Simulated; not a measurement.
Harmonic frequencies (cm⁻¹) at PBE0-D4/def2-TZVP from the program: 70, 99, 137, 155, 166, 239, 241, 453, 483, 509, 551, 563, 670, 680, 729, 830, 921, 931, 955, 975, 1140, 1970, 2223, 2230, 2231, 2704, 3123.

Each molecule was computed in one conformer, which needn't be the lowest.

(1) Which molecule is it?
A. `[SiH3][CH](Cl)[AlH][SH]`
B. `[CH3][AlH][NH][AlH2]`
C. `[SiH3]O[CH2][ZnH]`
D. `O[SiH2][SiH2]S`

## Answers

(1) A.

Wall-clock times of runs on species here: PBE0-D4/def2-TZVP vibrational analysis (4 runs), 2.2 to 4 min each. They ran on 2 to 4 threads of various Arm Neoverse and Intel Xeon processors (where recorded). Some shared hosts; development build.
